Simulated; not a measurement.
The same path of CH7BClN (11 atoms, charge 0, multiplicity 1) was run twice with different band settings. Lost on the way: B1–H2, N5–H11. Made: H2–H11.

These are results of RKS PBE0-D4/6-31G* in the program, not measurements.

Relaxed end points:

```xyz
11
Properties=species:S:1:pos:R:3
B 0.089 0.191 0.084
H 0.209 -0.684 0.906
Cl 1.587 0.304 -1.018
H -0.940 0.172 -0.547
N 0.083 1.584 0.923
H 1.002 1.679 1.359
C -0.225 2.794 0.135
H -1.226 2.680 -0.283
H -0.174 3.693 0.754
H 0.497 2.854 -0.680
H -0.589 1.480 1.683
```

```xyz
11
Properties=species:S:1:pos:R:3
B 0.379 0.579 -0.829
H -0.726 0.457 2.962
Cl 1.629 -0.678 -0.953
H -0.635 0.451 -1.446
N 0.601 1.684 -0.022
H 1.477 1.761 0.480
C -0.313 2.789 0.174
H -1.218 2.612 -0.411
H -0.599 2.887 1.228
H 0.130 3.737 -0.154
H -0.411 0.467 2.288
```

Common settings: movable images 5; climbing image yes; spring 5.0 eV/Å²; optimiser quadratic models (default); start path through a guess of the saddle point; iteration limit 60; end points relaxed.

| run | force threshold |
| --- | --- |
| 1 | 0.05 eV/Å |
| 2 | 0.5 eV/Å |

**Question.** What does each run give, and how far can it be trusted?

**Answer.** Run 1: converged after 54 iterations, highest image 2.045 eV above the first end. Beside the main top the profile has a ripple of under 15 meV (maxima at images 2, 4), which may be a very shallow well or noise. Neighbouring images differ by up to 2.0 eV, so the band resolves the path poorly. A vibrational analysis at the climbing image gives one clearly imaginary mode, 1362i cm⁻¹: a first-order saddle point.
Run 2: converged after 18 iterations, highest image 2.110 eV above the first end. The threshold of 0.5 eV/Å is loose, so the images may lie well off the minimum-energy path. Neighbouring images differ by up to 1.8 eV, so the band resolves the path poorly. The order of the stationary point at the top wasn't checked.
The orbitals stay closed-shell, which can raise the energy where a bond breaks towards radicals; this wasn't checked here.

Wall-clock times: PBE0-D4/6-31G* relaxation (2 runs, 11 atoms), 66 s to 1.7 min each; PBE0-D4/6-31G* vibrational analysis, 2.7 min; PBE0-D4/6-31G* path search (2 runs, 11 atoms), 5.5 to 16 min each. They ran on one thread of Arm Neoverse V1. Launch command: `dft run input.yaml --threads 1 --pin off --max-ram 2048MiB --backend cpu --events-out ev --progress --plain --runs-dir out`. This isn't a like-for-like benchmark. The hosts were shared, and the program was a development build.
